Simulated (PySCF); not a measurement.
Screening by computed properties: pick the candidate that meets the target.

Species are written as SMILES; each is one conformer at its optimised geometry, gas phase, non-relativistic unless stated. Electronic properties by PySCF.

The conformers computed, where there is a choice (atom-mapped SMILES and torsion angles):
- `[CH3:1][C:2](=[O:3])[O:4][SiH2:5][F:6]`: C1–C2–O4–Si5 180°, C2–O4–Si5–F6 180°
- `[CH3:1][S+:2]([CH3:3])[CH2:4][F:5]`: C1–S2–C4–F5 -51°
- `[CH3:1][S:2][SiH2:3][n:4]1[cH:5][cH:6][cH:7][cH:8]1`: C1–S2–Si3–N4 -55°, S2–Si3–N4–C5 -32°
- `[CH:1]#[C:2][CH2:3][N@H+:4]([CH3:5])[CH2:6][O:7][CH3:8]`: C2–C3–N4–C5 -64°, C3–N4–C6–O7 -174°, N4–C6–O7–C8 89°
- `[CH3:1]/[CH:2]=[CH:3]/[CH:4]=[CH:5]\[C:6]([CH3:7])=[S:8]`: C2–C3–C4–C5 -178°, C4–C5–C6–C7 -179°
- `[CH:1]#[C:2][C:3]1([NH:4][SiH2:5][SH:6])[CH2:7][CH2:8]1`: C2–C3–N4–Si5 -92°, C3–N4–Si5–S6 172°, H–S6–Si5–N4 175°
- `[OH:1][SiH2:2][O:3]/[CH:4]=[CH:5]/[F:6]`: O1–Si2–O3–C4 60°, Si2–O3–C4–C5 -179°, H–O1–Si2–O3 57°
- `[CH2:1]=[CH:2][c:3]1[cH:4][p:5][c:6]([Cl:7])[o:8]1`: C1–C2–C3–C4 180°
- `[CH2:1]=[C:2]=[CH:3][CH2:4][F:5]`: C2–C3–C4–F5 -125°

(1) Wanted: electronic spatial extent ⟨r²⟩ about the centre of nuclear charge between 900 bohr² and 1600 bohr² (PBE0/def2-SVPD) and HOMO energy below -10 eV (PBE0/def2-SVPD), at GFN2-xTB geometries. Which candidate meets both?
A. `CS[SiH2]n1cccc1`
B. `C#CC[N@H+](C)COC`
C. `CC(=O)O[SiH2]F`
D. `C/C=C/C=C\C(C)=S`
E. `O[SiH2]O/C=C/F`
F. `S[SiH2]NC1(CC1)C#C`
G. `C[S+](C)CF`

(2) Wanted: HOMO–LUMO gap between 4 eV and 6 eV (PBE0/def2-SVPD) and dipole moment above 1.7 D (PBE0/def2-SVPD), at GFN2-xTB geometries. Which candidate meets both?
A. `C#CC1(N[SiH2]S)CC1`
B. `c1(cpc(Cl)o1)C=C`
C. `CC(=O)O[SiH2]F`
D. `C/C=C/C=C\C(C)=S`
E. `O[SiH2]O/C=C/F`

(3) Wanted: static isotropic polarisability between 107 au and 120 au (PBE0/def2-SVPD) and lowest singlet excitation below 6.1 eV (TDDFT PBE0/def2-SVPD), at GFN2-xTB geometries. Which candidate meets both?
A. `C=Cc1cpc(Cl)o1`
B. `c1cn(cc1)[SiH2]SC`
C. `CC(=O)O[SiH2]F`
D. `C=C=CCF`
E. `C/C=C/C=C\C(C)=S`
F. `C#CC[N@H+](C)COC`

Results:

(1) B. Computed values:
```csv
species,electronic spatial extent ⟨r²⟩ about the centre of nuclear charge,HOMO energy
C[S+](C)CF,527 bohr²,-14.75 eV
CC(=O)O[SiH2]F,821 bohr²,-8.50 eV
O[SiH2]O/C=C/F,1035 bohr²,-6.88 eV
C#CC[N@H+](C)COC,1304 bohr²,-12.36 eV
CS[SiH2]n1cccc1,1494 bohr²,-6.36 eV
C/C=C/C=C\C(C)=S,1684 bohr²,-5.96 eV
S[SiH2]NC1(CC1)C#C,1751 bohr²,-7.18 eV
```

(2) B. Computed values:
| species | HOMO–LUMO gap | dipole moment |
| --- | --- | --- |
| C/C=C/C=C\C(C)=S | 3.32 eV | 3.29 D |
| c1(cpc(Cl)o1)C=C | 4.83 eV | 2.08 D |
| O[SiH2]O/C=C/F | 6.84 eV | 1.89 D |
| C#CC1(N[SiH2]S)CC1 | 7.29 eV | 1.45 D |
| CC(=O)O[SiH2]F | 8.22 eV | 1.09 D |

(3) B. Computed values:
| species | static isotropic polarisability | lowest singlet excitation |
| --- | --- | --- |
| C=C=CCF | 52.7 au | 5.96 eV |
| CC(=O)O[SiH2]F | 54.2 au | 5.85 eV |
| C#CC[N@H+](C)COC | 78.0 au | 6.31 eV |
| C=Cc1cpc(Cl)o1 | 105.9 au | 4.35 eV |
| c1cn(cc1)[SiH2]SC | 108.7 au | 5.50 eV |
| C/C=C/C=C\C(C)=S | 124.9 au | 1.87 eV |

Cost: 9 timed runs behind this (TDDFT PBE0/def2-SVPD; inputs of 10 to 20 atoms) needed 9.2 s to 1.8 min of wall time each (median 34 s), on one thread of various AMD EPYC, Arm Neoverse and Intel Xeon processors (where recorded). Some hosts were shared, so the times are rough.
